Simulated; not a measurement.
Cost and result for the atomization energy of `CBC(Cl)Br` (10 atoms, 9 bonds).

Cartesian coordinates in Å:
```
C -0.6152 -0.1168 1.2269
B -0.0330 0.6266 -0.0067
C 0.4179 -0.1126 -1.3092
Cl -0.1290 -1.7391 -1.6323
Br 2.2674 -0.0551 -0.5652
H -0.3162 0.3384 2.1730
H -0.4055 -1.1873 1.2506
H -1.7079 -0.0042 1.1698
H 0.0370 1.8206 -0.0607
H 0.4845 0.4295 -2.2462
```

Total charge 0; spin multiplicity 1. Correlated methods include outer-core shells of Br, which these sets cover unevenly. Scalar relativity is left out up to krypton. Geometry: relaxed with PBE0-D4/def2-TZVP. It is one conformer, not always the lowest. Program: an electronic-structure code. All runs use 4 threads of an Arm Neoverse V1 on a shared host. Times are those of one run each, without the atoms' runs, and a repeat can differ threefold. Electronic energies, without spin–orbit coupling; frozen cores. CCSD(T)/CBS adds CCSD(T) − MP2 in def2-TZVPP to the MP2 limit, and its time is that of the two runs behind it. T1 = 0.010. With those shells the extrapolation isn't a true limit. B3LYP takes the VWN-RPA correlation (the form of Gaussian; ORCA's B3LYP/G).

CCSD(T)/CBS is a level of theory with its own doubt, some kJ/mol a heavy atom from the limit and from the frozen cores, so smaller differences don't rank the functionals.

```json
{"level": "PBE-D4/def2-TZVPP (with forces)", "functions": "253", "wall time": "3 s"}
{"level": "PBE0-D4/def2-TZVPP", "functions": "253", "wall time": "4.3 s"}
{"level": "r2SCAN-D4/def2-TZVPP (with forces)", "functions": "253", "wall time": "6.5 s"}
{"level": "B3LYP-D4/def2-TZVPP (with forces)", "functions": "253", "wall time": "6.5 s"}
{"level": "B2PLYP/def2-TZVPP", "functions": "253", "wall time": "7.5 s"}
{"level": "ωB97X-V/def2-TZVPP", "functions": "253", "wall time": "11 s"}
{"level": "ωB97M-V/def2-TZVPP (with forces)", "functions": "253", "wall time": "16 s"}
{"level": "MP2/def2-QZVPP", "functions": "480", "wall time": "30 s"}
{"level": "CCSD(T)/def2-TZVPP", "functions": "253", "wall time": "4.5 min"}
{"level": "CCSD(T)/CBS(def2)", "functions": "–", "wall time": "5 min"}
```

Task: What atomization energy does each give, and how far from CCSD(T)/CBS? (An estimate is asked.)

Result: The calculation gave: 
| level | atomization (kcal/mol) | difference from CCSD(T)/CBS | per bond |
| --- | --- | --- | --- |
| PBE-D4/def2-TZVPP (with forces) | 865.0 | 24.0 | 2.7 |
| PBE0-D4/def2-TZVPP | 852.2 | 11.2 | 1.2 |
| r2SCAN-D4/def2-TZVPP (with forces) | 850.4 | 9.4 | 1.0 |
| B3LYP-D4/def2-TZVPP (with forces) | 841.2 | 0.2 | 0.0 |
| B2PLYP/def2-TZVPP | 832.2 | -8.8 | -1.0 |
| ωB97X-V/def2-TZVPP | 842.3 | 1.3 | 0.1 |
| ωB97M-V/def2-TZVPP (with forces) | 844.8 | 3.8 | 0.4 |
| MP2/def2-QZVPP | 850.1 | 9.1 | 1.0 |
| CCSD(T)/def2-TZVPP | 820.4 | -20.6 | -2.3 |
| CCSD(T)/CBS(def2) | 841.0 | 0.0 | 0.0 |

The D4 term adds +9.8 kcal/mol with B3LYP and +5.1 kcal/mol with PBE0; it sums over pairs of atoms, weighted by their polarisabilities, and B3LYP, whose exchange is more repulsive, gets the larger term. In def2-TZVPP, CCSD(T) changes the Hartree–Fock value by +195.0 kcal/mol (the triples alone add +14.0 kcal/mol) and MP2 changes it by +212.8 kcal/mol; breaking electron pairs costs correlation energy, which Hartree–Fock lacks. From PBE to PBE0 (25 % exact exchange), in def2-TZVPP and without D4, the atomization energy moves by −12.0 kcal/mol: exact exchange takes away binding that semilocal exchange gives to molecules.
